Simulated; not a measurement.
Reactions of `CO[SiH2][SiH2]O`.

Gas-phase electronic energies from the program, PBE0-D4/def2-TZVP geometries. CBS: MP2 limit from def2 TZ/QZ plus the TZ coupled-cluster correction, frozen cores. This one scheme is used for every species. Functionals use def2-TZVPP. def2 core potentials past Kr. For Ge, Sn outer-core shells are correlated without core-valence functions, which leaves a few kJ/mol of doubt a bond. Scalar relativity is left out up to krypton. Each species was taken in one conformer, which may not be the lowest.

| reaction | CCSD(T)/CBS(def2) (kcal/mol) |
| --- | --- |
| `CO[SiH2][SiH2]O` → `C[SiH](O)[SiH2]O` | -25.3 |
| `CO[SiH2][SiH2]O` + `FC[SiH2][SnH3]` → `O[SiH2][SiH2][SnH3]` + `CO[SiH2]CF` | -6.0 |
| `CO[SiH2][SiH2]O` + H₂O → `O[SiH2][SiH2]O` + CH₃OH | 0.8 |
| `CO[SiH2][SiH2]O` + `[SiH3]N[SiH2]Cl` → `O[SiH2][SiH3]` + `CO[SiH2]N[SiH2]Cl` | -7.9 |
| `CO[SiH2][SiH2]O` + `C[S][Sn][OH]` → `O[SiH2][SiH2]O` + `C[O][Sn][S]C` | ? |
| `CO[SiH2][SiH2]O` → `OC[SiH](O)[SiH3]` | 21.8 |
| `CO[SiH2][SiH2]O` + `[NH2][ZnH]` → `O[SiH2][NH][ZnH]` + `CO[SiH3]` | -25.6 |
| `CO[SiH2][SiH2]O` → `C[SiH](O)O[SiH3]` | ? |
| `CO[SiH2][SiH2]O` + `CB(N)P` → `O[SiH2][SiH2]P` + `COB(C)N` | ? |
| `CO[SiH2][SiH2]O` + `O[SiH](O)[O][GeH3]` → `CO[SiH2]O[SiH](O)O` + `O[SiH2][GeH3]` | -29.7 |

(1) Fill in the missing values. (Estimate.)

Largest T1 diagnostic: 0.016, for `C[O][Sn][S]C`.

Answers

(1) The program gave: `CO[SiH2][SiH2]O` + `C[S][Sn][OH]` → `O[SiH2][SiH2]O` + `C[O][Sn][S]C`: +2.1 kcal/mol; `CO[SiH2][SiH2]O` → `C[SiH](O)O[SiH3]`: -61.1 kcal/mol; `CO[SiH2][SiH2]O` + `CB(N)P` → `O[SiH2][SiH2]P` + `COB(C)N`: -11.8 kcal/mol.

Wall-clock times of runs on species here (3 to 15 atoms): PBE0-D4/def2-TZVPP single point (24 runs), 0.2 to 12 s each on 2 to 4 threads, plus one NVIDIA H100 GPU for 4 of the runs; PBE0-D4/def2-TZVP vibrational analysis (11 runs), 0.8 s to 3.3 min each on 2 to 4 threads. They ran on various AMD EPYC, Arm Neoverse and Intel Xeon processors (where recorded). Some hosts and some GPUs were shared with other jobs. The program was a development build.
